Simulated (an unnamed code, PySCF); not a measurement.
Energy difference R1 + R2 + R3 → P1, each structure at its B3LYP-D3(BJ)/def2-TZVP stationary point, reached from a drawn start (curvature not checked).
R1: H4O4Si (SMILES O[Si](O)(O)O), charge 0, multiplicity 1.
R2: HF (SMILES F), charge 0, multiplicity 1.
R3: H2O (SMILES O), charge 0, multiplicity 1.
P1, FH7O5Si (SMILES F.O.O[Si](O)(O)O) (charge 0, multiplicity 1):
```xyz
14

O     -0.151     1.338    -0.204
Si    -1.207     0.076     0.065
O     -2.592     0.803     0.537
O     -1.285    -0.734    -1.348
O     -0.733    -0.940     1.226
H     -0.300     2.111     0.349
H     -3.202     0.286     1.070
H     -1.406    -0.229    -2.156
H      0.078    -1.460     1.084
F      1.758    -1.901     0.594
H      2.064    -1.116     0.114
O      2.353     0.236    -0.594
H      1.542     0.781    -0.510
H      3.081     0.748    -0.227
```

P less R. No zero-point or thermal terms. One arrangement of each flexible species, with no search for the lowest. No counterpoise correction.

Correlated levels freeze the cores. CBS: X⁻³ extrapolation of the correlation energy, Hartree–Fock from the larger set.

Run with the unnamed code with Gaussian orbitals; PySCF for the D3/D4 terms. All values are computed, each at the level named.

PBE/def2-TZVPPD gives -21.07 kcal/mol for the reaction energy.

Question: Predict the shift from PBE, with its sign, for: PBE-D3(BJ)/def2-TZVPPD, r2SCAN/def2-TZVPPD, B3LYP/def2-TZVPPD, wB97M-V/def2-TZVPPD, B2PLYP/def2-TZVPPD, MP2/CBS(aug-cc-pV(T+d)Z, aug-cc-pV(Q+d)Z), MP2/CBS(aug-cc-pV(T+d)Z, aug-cc-pV(Q+d)Z) + ΔCCSD(T)/aug-cc-pV(D+d)Z.

Answer: PBE-D3(BJ)/def2-TZVPPD -2.09; r2SCAN/def2-TZVPPD -0.97; B3LYP/def2-TZVPPD 2.33; wB97M-V/def2-TZVPPD 0.38; B2PLYP/def2-TZVPPD 1.52; MP2/CBS(aug-cc-pV(T+d)Z, aug-cc-pV(Q+d)Z) 0.65; MP2/CBS(aug-cc-pV(T+d)Z, aug-cc-pV(Q+d)Z) + ΔCCSD(T)/aug-cc-pV(D+d)Z 0.52 kcal/mol. 5 of 7 lie above PBE; the widest gap is to B3LYP/def2-TZVPPD.
